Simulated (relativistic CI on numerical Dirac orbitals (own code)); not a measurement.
## Charge states of einsteinium

Computed by Dirac-Coulomb-Breit CI, separate exchange-only KLI orbitals for each configuration, model QED (radiative potential, 1s self-energy scaled to tabulated hydrogen-like ionisation energies), valence Slater integrals scaled by 0.9 (own radial code, finite nucleus).

Each species is treated in one configuration, given outside its closed core. Radial values are for the open shell of highest l, unscaled and averaged over j; ζ includes the Breit term. Labels give the leading LS character, summed over repeated terms.

```csv
Ion,Configuration,Its lowest level,LS weight (%),ζ (cm⁻¹),Next level,E (cm⁻¹),g_J,g√(J(J+1))
Es⁵²⁺,4d10 4f,2F°_5/2,100,53950,2F°_7/2,189440,0.849,2.51
Es⁵³⁺,4d10,1S_0,100,,,,,0.00
Es⁵⁴⁺,4d9,2D_5/2,100,258400,2D_3/2,647160,1.191,3.52
Es⁵⁵⁺,4d8,3F_4,84,261600,J = 2 (mixed),39148,1.200,5.37
Es⁵⁶⁺,4d7,4F_9/2,53,264800,J = 3/2 (mixed),56904,1.206,6.00
Es⁵⁷⁺,4d6,J = 4 (mixed),43,268000,J = 2 (mixed),36618,1.213,5.42
Es⁵⁸⁺,4d5,J = 5/2 (mixed),28,271300,J = 5/2 (mixed),612330,1.226,3.63
Es⁵⁹⁺,4d4,3P_0,62,274500,5D_1,640960,,0.00
Es⁶⁰⁺,4d3,J = 3/2 (mixed),43,277800,4F_5/2,651370,0.758,1.47
Es⁶¹⁺,4d2,3F_2,70,281200,3P_0,104940,0.775,1.90
Es⁶²⁺,4d,2D_3/2,100,284500,2D_5/2,712770,0.789,1.53
Es⁶³⁺,3d10 4s2 4p6,1S_0,100,,,,,0.00
Es⁶⁴⁺,3d10 4s2 4p5,2P°_3/2,100,2.461e+06,2P°_1/2,3.6921e+06,1.323,2.56
Es⁶⁵⁺,3d10 4s2 4p4,3P_2,68,2.483e+06,1S_0,104960,1.327,3.25
Es⁶⁶⁺,3d10 4s2 4p3,J = 3/2 (mixed),49,2.506e+06,4S°_3/2,3.6801e+06,1.332,2.58
Es⁶⁷⁺,3d10 4s2 4p2,3P_0,68,2.529e+06,3P_1,3.7249e+06,,0.00
Es⁶⁸⁺,3d10 4s2 4p,2P°_1/2,100,2.552e+06,2P°_3/2,3.8278e+06,0.650,0.56
Es⁶⁹⁺,3d10 4s2,1S_0,100,,,,,0.00
Es⁷⁰⁺,3d10 4s,2S_1/2,100,,,,1.986,1.72
Es⁷¹⁺,3d10,1S_0,100,,,,,0.00
Es⁷²⁺,3d9,2D_5/2,100,862300,2D_3/2,2.16e+06,1.178,3.49
Es⁷³⁺,3d8,3F_4,83,874000,J = 2 (mixed),106150,1.185,5.30
Es⁷⁴⁺,3d7,4F_9/2,52,885900,J = 3/2 (mixed),156400,1.188,5.91
Es⁷⁵⁺,3d6,J = 4 (mixed),43,897900,J = 2 (mixed),102190,1.193,5.33
```

Timing: 24 timed runs behind this took 0.07 to 0.12 s of wall time each (median 0.09 s), on one thread (processor not recorded).
